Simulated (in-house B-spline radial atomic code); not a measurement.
Atomic self-consistent-field run: Sg7+ (with a hole in an inner shell). Level of theory: Dirac-Hartree-Fock, average of the jj configuration, Fermi nucleus of rms radius 5.96664 fm; calculated with a radial B-spline atomic code at the basis-set limit.

In the input, a minus or plus after the letter marks the j = l - 1/2 or j = l + 1/2 subshell.

Command:
```bash
python run_scf.py task.json out
```
Settings (nuclear radius in fm, mass in u):
```
Z                106
configuration    1s2 2s2 2p6 3s2 3p6 3d10 4s2 4p6 4d10 4f14 5s2 5p6 5d10 5f-6 5f+7 6s2 6p6
hamiltonian      dirac
method           hf
spin_polarised   False
nucleus          fermi
rms_radius       5.96664
atomic_mass      269.12849
speed_of_light   137.035999084
```

Output (hartree, bohr):
```
 radial grid: 67 intervals, B-splines of order 8, outer radius 24.9351 bohr

 iter        energy (Eh)    residual
    1      -40676.122684    3.22e+00
    2      -40702.236228    8.12e-01
    3      -40712.514335    2.03e-01
    4      -40713.114681    7.13e-02
    5      -40713.173849    2.02e-02
    6      -40713.179771    6.43e-03
    7      -40713.180627    5.44e-04
    8      -40713.180637    1.75e-04
    9      -40713.180638    3.65e-06
   10      -40713.180638    4.14e-07

 total energy                    -40713.18064
 kinetic                           54866.1852
 electron-nucleus                -109434.4725
 electron-electron                 13855.1067

 first-order corrections (not in the total)
   Gaunt                            71.4366
   retardation                      -7.3519
   frequency dependence             -1.9859
   self-energy                      65.0893
   Uehling                         -20.7918
   Wichmann-Kroll                    1.2679
   recoil                            0.0428

 orbital      occ     eigenvalue          <r>       <r^2>       <1/r>     <1/r^2>       <r^4>       r_max    small
 1s1/2      2.000     -6107.3298    0.0108774 0.000170398      162.55     82414.3 8.82372e-08    0.006084  1.79e-01
 2s1/2      2.000     -1219.3652    0.0446897  0.00244482     42.6796       15191 1.10086e-05     0.03843  4.35e-02
 2p1/2      2.000     -1181.9105    0.0352885  0.00161817     42.8605     5249.78 5.96289e-06     0.02602  4.39e-02
 2p3/2      4.000      -888.7640    0.0475917  0.00276675     26.9011     1000.55 1.51451e-05     0.03694  3.45e-02
 3s1/2      2.000      -327.6065     0.117511   0.0159899      15.174      3682.4 0.000392474      0.1097  1.52e-02
 3p1/2      2.000      -310.2009     0.109353   0.0141226     15.1237     1342.65 0.000323105      0.1005  1.52e-02
 3p3/2      4.000      -239.6664     0.131217   0.0200783     10.8921     261.331 0.000633685      0.1217  1.25e-02
 3d3/2      4.000      -213.0343     0.112357   0.0148335      10.772     147.465 0.000388487     0.09262  1.23e-02
 3d5/2      6.000      -200.2456     0.118488   0.0163693     10.0666     124.713 0.000463862     0.09799  1.17e-02
 4s1/2      2.000       -94.8217      0.25272   0.0722933     6.47438     1048.98  0.00746884      0.2431  5.80e-03
 4p1/2      2.000       -86.5366     0.249024   0.0707962     6.37558     381.208  0.00732817       0.238  5.71e-03
 4p3/2      4.000       -66.6921     0.288776    0.094829     4.96627     76.8478   0.0130324      0.2768  4.71e-03
 4d3/2      4.000       -53.8068     0.281329   0.0911952     4.78813     42.1535   0.0126802      0.2633  4.47e-03
 4d5/2      6.000       -50.4038     0.292457   0.0983166     4.53787     35.7954   0.0146683      0.2738  4.23e-03
 4f5/2      6.000       -33.4729     0.273032   0.0862046     4.30435     22.2349   0.0126453      0.2262  3.87e-03
 4f7/2      8.000       -32.4956     0.278532   0.0895923      4.2081     21.1419   0.0136315      0.2308  3.76e-03
 5s1/2      2.000       -26.3206     0.509723     0.29059     2.93552     294.465    0.117581      0.4903  2.05e-03
 5p1/2      2.000       -22.7066     0.522107     0.30629     2.82483     103.319    0.132873      0.4978  1.95e-03
 5p3/2      4.000       -17.3241     0.601799    0.406445     2.29527     21.1395    0.234028      0.5718  1.56e-03
 5d3/2      4.000       -11.9972     0.647957    0.476098     2.07916     10.5816    0.336243      0.5984  1.33e-03
 5d5/2      6.000       -11.1440     0.673699    0.514319     1.97904     8.96141    0.392324      0.6209  1.24e-03
 5f5/2      6.000        -4.9496     0.819069    0.781708     1.58145     4.19417      1.0337      0.6918  8.34e-04
 5f7/2      7.000        -4.7883     0.838468    0.819764     1.54299     3.96282     1.14091       0.706  8.02e-04
 6s1/2      2.000        -7.1360      1.06924     1.27311     1.28623      68.343     2.27028      0.9998  5.73e-04
 6p1/2      2.000        -5.8092      1.14105     1.45385     1.19469     22.4749     2.99693       1.057  5.09e-04
 6p3/2      4.000        -4.6673      1.33848     1.99382    0.973174     4.38543     5.59401       1.237  3.71e-04
```

Run time, properties included: 1.6 s on 1 thread of Arm Neoverse V1 (shared host).

For the Dirac Hamiltonian the kinetic term is c α·p + (β - 1)c².
